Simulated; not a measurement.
One change: `[SiH3]O[CH2][SnH3]` becomes `[SiH3]CO[SiH3]`.

PBE0-D4/def2-TZVP geometries, multiplicity 1. Each molecule was computed in one conformer, which needn't be the lowest.

Elements past krypton have def2 core potentials.

```tsv
property	`[SiH3]O[CH2][SnH3]`
HOMO energy (ωB97M-V/def2-TZVPP) / eV	-9.51
HOMO energy (PBE0/def2-TZVPP) / eV	-7.30
size of the dipole moment (PBE/def2-TZVPP) / D	0.90
size of the dipole moment (ωB97M-V/def2-TZVPP) / D	0.94
size of the dipole moment (B3LYP/def2-TZVPP) / D	0.95
HOMO–LUMO gap (B3LYP/def2-TZVPP) / eV	6.83
```

(1) What does the change do to each property? (An estimate is asked.)

Results:

(1) Computed: 
```csv
property,`[SiH3]CO[SiH3]`,shift
HOMO energy (ωB97M-V/def2-TZVPP) / eV,-10.67,-1.16
HOMO energy (PBE0/def2-TZVPP) / eV,-8.34,-1.04
size of the dipole moment (PBE/def2-TZVPP) / D,1.01,0.11
size of the dipole moment (ωB97M-V/def2-TZVPP) / D,1.07,0.13
size of the dipole moment (B3LYP/def2-TZVPP) / D,1.07,0.12
HOMO–LUMO gap (B3LYP/def2-TZVPP) / eV,7.95,1.12
```

With PBE0 the HOMO falls by 1.04 eV and the LUMO rises by 0.08 eV, so the gap widens by about 1.12 eV. PBE moves the HOMO by -0.80 eV and ωB97M-V by -1.16 eV. Dipoles are sizes alone; their direction can turn.

Positive LUMOs are unbound, so they and the gaps depend on the basis.

B3LYP here is the variant with VWN-RPA as its local correlation; programs differ in this.

Wall-clock times of runs on species here (12 atoms): PBE0-D4/def2-TZVPP single point (2 runs), 2.4 to 2.5 s each; B97M-V/def2-TZVPP single point (2 runs), 5.5 to 8 s each; PBE0-D4/def2-TZVP relaxation (2 runs), 16 to 53 s each; PBE0-D4/def2-TZVP vibrational analysis (2 runs), 1.8 to 2.1 min each. They ran on 4 threads of Arm Neoverse V2 or Intel Xeon Platinum 8488C. The hosts were shared, and the program was a development build.
